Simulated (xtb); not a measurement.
Input for xtb:
```
$ xtb mol.xyz --gfn 1 --chrg -1 --json

# file mol.xyz
8

S     -0.00537468    -0.04815724     1.21841919
C      0.01986202     1.30772605    -0.16320033
C     -0.01696070    -1.17565525    -0.08708173
C      0.01720962     0.81295480    -1.37105401
C     -0.00405720    -0.62093181    -1.32562868
H      0.03299419     2.30566269     0.24093354
H     -0.03341327    -2.22952851     0.16092592
H     -0.00990838    -1.25018105    -2.21477794
```

Task: Estimate the HOMO-LUMO gap that GFN1-xTB in xtb 6.7.1 returns for this input.

Result: 2.69 eV

Task: What partial charges in atom order does GFN1-xTB give?

Result: S1 -0.25, C2 -0.01, C3 -0.05, C4 -0.48, C5 -0.03, H6 -0.07, H7 -0.05, H8 -0.07

Task: What total energy does GFN1-xTB give?

Result: -13.873807 Ha
